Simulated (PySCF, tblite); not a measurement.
Isomers of C4H7FO3, one GFN2-xTB conformer each. Single-point energies are computed at PBE0/pcSseg-1 (PySCF, gas phase, no added dispersion term), electronic only.

Question: Rank them by PBE0/pcSseg-1 energy, lowest first (kJ/mol).
A. `[CH3:1][O:2][C@@H:3]1[O:4][CH2:5][O:6][C@H:7]1[F:8]` with C1–O2–C3–O4 -68°, O2–C3–O4–C5 -91°, C3–O4–C5–O6 -14°, O4–C5–O6–C7 -5°, C5–O6–C7–F8 -97°
B. `[F:1][CH2:2][O:3][CH:4]1[O:5][CH2:6][CH2:7][O:8]1` with F1–C2–O3–C4 71°, C2–O3–C4–O5 -171°, O3–C4–O5–C6 -84°, C4–O5–C6–C7 -25°, O5–C6–C7–O8 5°, C6–C7–O8–C4 16°
C. `[CH3:1][O:2][C@@H:3]1[CH2:4][O:5][C@H:6]([F:7])[O:8]1` with C1–O2–C3–C4 180°, O2–C3–C4–O5 -122°, C3–C4–O5–C6 20°, C4–O5–C6–F7 86°, O5–C6–O8–C3 33°
D. `[CH3:1][O:2][C@@H:3]1[CH2:4][O:5][C@@H:6]([F:7])[O:8]1` with C1–O2–C3–C4 -178°, O2–C3–C4–O5 -105°, C3–C4–O5–C6 -28°, C4–O5–C6–F7 -85°, O5–C6–O8–C3 -24°
E. `[F:1][C@H:2]1[CH2:3][O:4][CH2:5][O:6][CH2:7][O:8]1` with F1–C2–C3–O4 -170°, C2–C3–O4–C5 -54°, C3–O4–C5–O6 74°, O4–C5–O6–C7 -91°
F. `[CH3:1][O:2][C@@H:3]1[O:4][CH2:5][O:6][C@@H:7]1[F:8]` with C1–O2–C3–O4 -70°, O2–C3–O4–C5 -96°, C3–O4–C5–O6 -37°, O4–C5–O6–C7 38°, C5–O6–C7–F8 95°

Answer: C (0.0), D (2.3), B (22.1), A (28.7), F (41.5), E (42.4).

Neighbours about 10 kJ/mol apart or less (CO[C@@H]1CO[C@H](F)O1 and CO[C@@H]1CO[C@@H](F)O1; FCOC1OCCO1 and CO[C@@H]1OCO[C@H]1F; CO[C@@H]1OCO[C@@H]1F and F[C@H]1COCOCO1) can change places with a better method, another conformer or zero-point energy. CO[C@@H]1CO[C@H](F)O1 and CO[C@@H]1CO[C@@H](F)O1 are stereoisomers, 2.3 kJ/mol apart in the conformers taken. CO[C@@H]1OCO[C@H]1F and CO[C@@H]1OCO[C@@H]1F are stereoisomers, 12.8 kJ/mol apart in the conformers taken. GFN2-xTB itself gives, in the same order: 0.0, 2.0, 14.3, 32.7, 42.0, 44.5. Both levels put the same isomer lowest; measured from each level's own lowest isomer, the values differ by up to 7.8 kJ/mol (FCOC1OCCO1: 14.3 against 22.1).

Question: Which frontier levels, dipoles and rotational constants go with these structures?

Answer: 
```json
{"SMILES": "CO[C@@H]1CO[C@H](F)O1", "HOMO (eV, PBE0/pcSseg-1)": "-8.26", "LUMO (eV)": "1.44", "dipole (D)": "2.69", "A, B, C (MHz)": "3675, 1720, 1454"}
{"SMILES": "CO[C@@H]1CO[C@@H](F)O1", "HOMO (eV, PBE0/pcSseg-1)": "-8.34", "LUMO (eV)": "1.51", "dipole (D)": "2.40", "A, B, C (MHz)": "4667, 1442, 1247"}
{"SMILES": "FCOC1OCCO1", "HOMO (eV, PBE0/pcSseg-1)": "-8.05", "LUMO (eV)": "1.37", "dipole (D)": "3.21", "A, B, C (MHz)": "5057, 1309, 1210"}
{"SMILES": "CO[C@@H]1OCO[C@H]1F", "HOMO (eV, PBE0/pcSseg-1)": "-8.01", "LUMO (eV)": "1.54", "dipole (D)": "2.26", "A, B, C (MHz)": "3557, 1666, 1377"}
{"SMILES": "CO[C@@H]1OCO[C@@H]1F", "HOMO (eV, PBE0/pcSseg-1)": "-8.14", "LUMO (eV)": "1.35", "dipole (D)": "2.20", "A, B, C (MHz)": "3374, 1904, 1385"}
{"SMILES": "F[C@H]1COCOCO1", "HOMO (eV, PBE0/pcSseg-1)": "-7.92", "LUMO (eV)": "1.65", "dipole (D)": "1.28", "A, B, C (MHz)": "3305, 2011, 1370"}
```

Question: What happens when harmonic zero-point energies from GFN2-xTB frequencies are added?

Answer: 
| SMILES | ZPE (kJ/mol) | electronic (kJ/mol) | with ZPE (kJ/mol) |
| --- | --- | --- | --- |
| CO[C@@H]1CO[C@H](F)O1 | 297.0 | 0.0 | 0.0 |
| CO[C@@H]1CO[C@@H](F)O1 | 296.7 | 2.3 | 2.0 |
| FCOC1OCCO1 | 298.3 | 22.1 | 23.4 |
| CO[C@@H]1OCO[C@H]1F | 295.3 | 28.7 | 26.9 |
| CO[C@@H]1OCO[C@@H]1F | 296.7 | 41.5 | 41.3 |
| F[C@H]1COCOCO1 | 299.3 | 42.4 | 44.8 |

The zero-point energies span 4.0 kJ/mol. The order is unchanged.

Wall-clock times with 15 atoms in the input: PBE0/pcSseg-1 NMR shielding in PySCF (6 runs), 42 to 54 s each. They ran on one thread of Arm Neoverse N1. The hosts were shared with other jobs, which can slow a run.
